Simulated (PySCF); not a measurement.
## Bonding in `Fc1ccc(Cl)cc1`

C₆H₄ClF.
Atom-mapped SMILES: `[F:1][c:2]1[cH:3][cH:4][c:5]([Cl:6])[cH:7][cH:8]1` (hydrogens: H9 on C3; H10 on C4; H11 on C7; H12 on C8)

Geometry (GFN2-xTB, Å), atoms numbered from 1 in this order:
```
atom  x, y, z in Å
F1    -2.739    0.122   -0.077
C2    -1.393    0.062   -0.040
C3    -0.669    1.241   -0.003
C4     0.712    1.177    0.034
C5     1.340   -0.060    0.033
Cl6    3.065   -0.137    0.079
C7     0.606   -1.236   -0.003
C8    -0.776   -1.176   -0.039
H9    -1.183    2.188   -0.005
H10    1.299    2.081    0.064
H11    1.110   -2.189   -0.001
H12   -1.372   -2.074   -0.067
```

Bond orders from the PBE0/pcSseg-1 density (PySCF). Isolated species at its GFN2-xTB geometry, gas phase.

**Question.** Where do the orders between heavy atoms depart from those drawn in the SMILES?

**Answer.** The largest departure is 0.137, at C4–C5 (drawn aromatic, 1.363) and C5–C7 (drawn aromatic, 1.363), counting aromatic bonds as 1.5. The bonds drawn aromatic range from 1.36 to 1.43.

**Question.** Give the Mayer order of every bond, beside its length.

**Answer.** 
| bond | drawn as | length (Å) | Mayer order |
| --- | --- | --- | --- |
| F1–C2 | single | 1.347 | 0.897 |
| C2–C3 | aromatic | 1.384 | 1.427 |
| C3–C4 | aromatic | 1.383 | 1.415 |
| C4–C5 | aromatic | 1.387 | 1.363 |
| C5–Cl6 | single | 1.727 | 1.089 |
| C5–C7 | aromatic | 1.387 | 1.363 |
| C7–C8 | aromatic | 1.383 | 1.415 |
| C8–C2 | aromatic | 1.384 | 1.427 |
| C3–H9 | single | 1.078 | 0.944 |
| C4–H10 | single | 1.078 | 0.958 |
| C7–H11 | single | 1.078 | 0.958 |
| C8–H12 | single | 1.078 | 0.944 |

By pair of heavy elements: C–C: lowest C4–C5 and C5–C7 (1.363, 1.387 Å), highest C2–C3 and C8–C2 (1.427, 1.384 Å). Bonds named together lie within 0.004.

**Question.** Sum the orders of all bonds at each heavy atom with more than one neighbour and set the sums beside the valence in the SMILES.

**Answer.** C2 3.751 (drawn 4), C3 3.786 (drawn 4), C4 3.736 (drawn 4), C5 3.815 (drawn 4), C7 3.736 (drawn 4), C8 3.786 (drawn 4). Orders between atoms that aren't bonded are not in these sums.

The Mayer order sums products of elements of PS (density times overlap matrix) between the two atoms' basis functions, so it depends on the basis set.

Time and hardware: the PBE0/pcSseg-1 NMR shielding run behind this (12 atoms in its input) took 32 s on one thread (processor not recorded).
